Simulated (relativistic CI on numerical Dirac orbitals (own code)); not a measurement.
# Db94+: computed level list

Method of calculation: Dirac-Coulomb-Breit CI, orbitals from a KLI potential per configuration, model QED, unscaled Slater integrals (own radial code, finite nucleus).

Configuration list (outside the closed core [Ne]): 3s, 3p, 3d, 4s, 4p, 4d, 4f, 5s, 5p, 5d, 5f, 5g, 6s, 6p, 6d. Levels of other configurations are missing.

The lowest level is 3s ²S1/2, with 100 % of that term; Hund's rules for 3s give ²S with J = 1/2, in agreement.

```tsv
No.	Configuration	Term	J	E (10³ cm⁻¹)	%	Lifetime (s)
1	3s	²S	1/2	0	100	
2	3p	²P°	1/2	2292	100	1.11e-11
3	3p	²P°	3/2	19620	100	1.50e-14
4	3d	²D	3/2	21941	100	2.03e-14
5	3d	²D	5/2	25320	100	6.18e-13
6	4s	²S	1/2	64080	100	2.28e-15
7	4p	²P°	1/2	65005	100	1.93e-15
8	4p	²P°	3/2	72077	100	6.46e-15
9	4d	²D	3/2	72953	100	2.15e-15
10	4d	²D	5/2	74414	100	1.77e-15
11	4f	²F°	5/2	74823	100	8.18e-16
12	4f	²F°	7/2	75468	100	8.72e-16
13	5s	²S	1/2	92140	100	3.00e-15
14	5p	²P°	1/2	92596	100	2.50e-15
15	5p	²P°	3/2	96130	100	7.35e-15
16	5d	²D	3/2	96557	100	2.78e-15
17	5d	²D	5/2	97309	100	2.42e-15
18	5f	²F°	5/2	97515	100	1.55e-15
19	5f	²F°	7/2	97847	100	1.66e-15
20	5g	²G	7/2	97874	100	2.74e-15
21	5g	²G	9/2	98069	100	2.81e-15
22	6s	²S	1/2	106817	100	4.34e-15
23	6p	²P°	1/2	107074	100	3.61e-15
24	6p	²P°	3/2	109082	100	9.56e-15
25	6d	²D	3/2	109322	100	3.94e-15
26	6d	²D	5/2	109758	100	3.58e-15
```

Energies count from the lowest computed level; ° marks odd parity; lifetimes are radiative, by E1, M1, E2, M2 decay to levels of this space only.

The mean weight of the leading LS term, summed over parents, in these 26 levels is 100 %, and that of the leading jj configuration (from the same eigenvectors) 100 %.

At this charge energies of transitions that change n are usually good to better than 1 %, and those within a shell (Δn = 0) to a few per cent.

The calculation behind this took 1.6 s of wall time on one thread (processor not recorded).
